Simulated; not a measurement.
Bk, 97 electrons, occupied as [Rn] 5f9 7s2.

Method: Dirac Kohn-Sham, exchange-only LDA, spin-unpolarised, spherical densities, finite nucleus; open shells fill j = l - 1/2 first; Fermi nuclear charge, rms radius 5.82 fm (estimated from 0.836 A^(1/3) + 0.57 fm); computed with a radial shooting solver on a logarithmic mesh with Libxc functionals.

Energy parts (Ry):
total: -64346.1023
kinetic: 81122.4857
electron-nucleus: -168301.0163
Hartree: 23837.1739
exchange: -1004.7456

Orbitals (lengths in bohr, moments of r in powers of bohr; <r^-3> diverges for s and p1/2):
| orbital | occ. | eigenvalue (Ry) | <r^-3> | <r^2> | <r> | <r^4> |
|---|---|---|---|---|---|---|
| 1s1/2 | 2 | -9672.471 | - | 0.0002252 | 0.01261 | 1.477e-07 |
| 2s1/2 | 2 | -1843.722 | - | 0.003285 | 0.05206 | 0.00001947 |
| 2p1/2 | 2 | -1784.043 | - | 0.002231 | 0.04178 | 0.00001090 |
| 2p3/2 | 4 | -1417.227 | 42880 | 0.003389 | 0.05271 | 0.00002261 |
| 3s1/2 | 2 | -473.0343 | - | 0.02130 | 0.1359 | 0.0006911 |
| 3p1/2 | 2 | -445.1699 | - | 0.01899 | 0.1271 | 0.0005782 |
| 3p3/2 | 4 | -359.4954 | 10880 | 0.02504 | 0.1467 | 0.0009820 |
| 3d3/2 | 4 | -315.0713 | 1949 | 0.01866 | 0.1261 | 0.0006124 |
| 3d5/2 | 6 | -298.2210 | 1451 | 0.02025 | 0.1318 | 0.0007102 |
| 4s1/2 | 2 | -123.9353 | - | 0.09768 | 0.2939 | 0.01366 |
| 4p1/2 | 2 | -111.0582 | - | 0.09660 | 0.2910 | 0.01368 |
| 4p3/2 | 4 | -88.11198 | 2956 | 0.1230 | 0.3291 | 0.02199 |
| 4d3/2 | 4 | -67.56715 | 503.0 | 0.1206 | 0.3236 | 0.02233 |
| 4d5/2 | 6 | -63.42718 | 363.6 | 0.1288 | 0.3346 | 0.02536 |
| 4f5/2 | 6 | -36.33783 | 92.80 | 0.1187 | 0.3191 | 0.02465 |
| 4f7/2 | 8 | -35.21135 | 86.21 | 0.1225 | 0.3244 | 0.02619 |
| 5s1/2 | 2 | -28.01016 | - | 0.4052 | 0.6018 | 0.2297 |
| 5p1/2 | 2 | -22.77677 | - | 0.4341 | 0.6215 | 0.2683 |
| 5p3/2 | 4 | -16.96999 | 743.8 | 0.5541 | 0.7024 | 0.4381 |
| 5d3/2 | 4 | -9.27472 | 107.0 | 0.6817 | 0.7745 | 0.7004 |
| 5d5/2 | 6 | -8.41169 | 75.93 | 0.7324 | 0.8027 | 0.8108 |
| 6s1/2 | 2 | -3.88201 | - | 1.992 | 1.334 | 5.758 |
| 6p1/2 | 2 | -2.35127 | - | 2.520 | 1.494 | 9.630 |
| 6p3/2 | 4 | -1.46290 | 104.9 | 3.583 | 1.778 | 20.03 |
| 7s1/2 | 2 | -0.24149 | - | 18.79 | 4.052 | 578.9 |
| 5f5/2 | 6 | -0.21906 | 9.256 | 1.972 | 1.242 | 10.94 |
| 5f7/2 | 3 | -0.11359 | 8.187 | 2.244 | 1.307 | 16.60 |

The highest occupied level is 5f7/2 at -1.545 eV. For comparison, the ionisation energy in NIST's Atomic Spectra Database is 6.198 eV (measured). In exact Kohn-Sham theory the highest level is minus the ionisation energy, but local and semilocal functionals leave it too shallow, through self-interaction and a potential that decays too fast; potentials with the right tail come closer. Summed over all electrons, <r^2> = 94.74 bohr^2, which gives a Langevin (diamagnetic) susceptibility term of -75 x 10^-6 cm^3/mol.

Beside tabulated values, note that spin-unpolarised runs miss the spin-polarisation part of the exchange energy of open shells.

Timing: the run behind this needed 0.27 s of wall time on one thread (processor not recorded).
